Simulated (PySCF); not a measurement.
Gas-phase reaction: 4 GaH(CH₃)₂ ⇌ 2 Ga₂H₆ + C₄H₁₀ (n-butane) + C₄H₆ (cyclic)

Energies from PySCF, thermal terms from the rigid-rotor harmonic-oscillator model, ideal gas at 1 bar. S°(298 K) at PBE0/def2-TZVP differs from the NASA 1993 table for C₄H₁₀ (n-butane) (-9 J/mol/K); whether the harmonic model or the table's entry is off was not settled. † marks an energy on the PBE0/def2-TZVP geometry and frequencies; other levels use their own. MP2 and CCSD(T) freeze the core. All species are closed-shell singlets. B3LYP is the form with VWN-RPA correlation. Ga: all electrons, no relativistic terms. Methyl groups turn as free rotors in GaH(CH₃)₂. GaH(CH₃)₂, Ga₂H₆: computed as isolated molecules; such fragments, hydroxides, amides, oligomers or adducts are transient or little studied in the gas. MP2 isn't extrapolated to the basis-set limit; its ΔH°(298 K) is 211.7 kJ in def2-SVP and 268.6 kJ in def2-TZVPP. CCSD(T) isn't extrapolated to the basis-set limit. The harmonic model lacks anharmonicity and excited electronic states, which grow with temperature; levels with a mode under 35 cm⁻¹ are left out. Internal rotation in C₄H₁₀ (n-butane) is treated as a harmonic vibration of one conformer, which makes the entropy rough.

```json
[
 {"level": "B3LYP/def2-TZVP†", "ΔE electronic, kJ": "270", "ΔH°(298 K), kJ": "252", "ΔS°(298 K), J/K": "-123", "ΔG°(800 K), kJ": "352"},
 {"level": "CCSD(T)/def2-SVP†", "ΔE electronic, kJ": "190", "ΔH°(298 K), kJ": "172", "ΔS°(298 K), J/K": "-123", "ΔG°(800 K), kJ": "272"},
 {"level": "HF/def2-TZVP†", "ΔE electronic, kJ": "260", "ΔH°(298 K), kJ": "243", "ΔS°(298 K), J/K": "-123", "ΔG°(800 K), kJ": "342"},
 {"level": "MP2/def2-SVP†", "ΔE electronic, kJ": "229", "ΔH°(298 K), kJ": "212", "ΔS°(298 K), J/K": "-123", "ΔG°(800 K), kJ": "311"},
 {"level": "MP2/def2-TZVPP†", "ΔE electronic, kJ": "286", "ΔH°(298 K), kJ": "269", "ΔS°(298 K), J/K": "-123", "ΔG°(800 K), kJ": "368"},
 {"level": "PBE/def2-SVP", "ΔE electronic, kJ": "195", "ΔH°(298 K), kJ": "177", "ΔS°(298 K), J/K": "-125", "ΔG°(800 K), kJ": "278"},
 {"level": "PBE0/def2-SVP†", "ΔE electronic, kJ": "209", "ΔH°(298 K), kJ": "191", "ΔS°(298 K), J/K": "-123", "ΔG°(800 K), kJ": "290"},
 {"level": "PBE0/def2-TZVP", "ΔE electronic, kJ": "246", "ΔH°(298 K), kJ": "228", "ΔS°(298 K), J/K": "-123", "ΔG°(800 K), kJ": "328"},
 {"level": "ωB97M-V/def2-TZVP†", "ΔE electronic, kJ": "255", "ΔH°(298 K), kJ": "237", "ΔS°(298 K), J/K": "-123", "ΔG°(800 K), kJ": "336"}
]
```
ΔH° is lowest at CCSD(T)/def2-SVP† and highest at MP2/def2-TZVPP†. No reference value is set beside these.
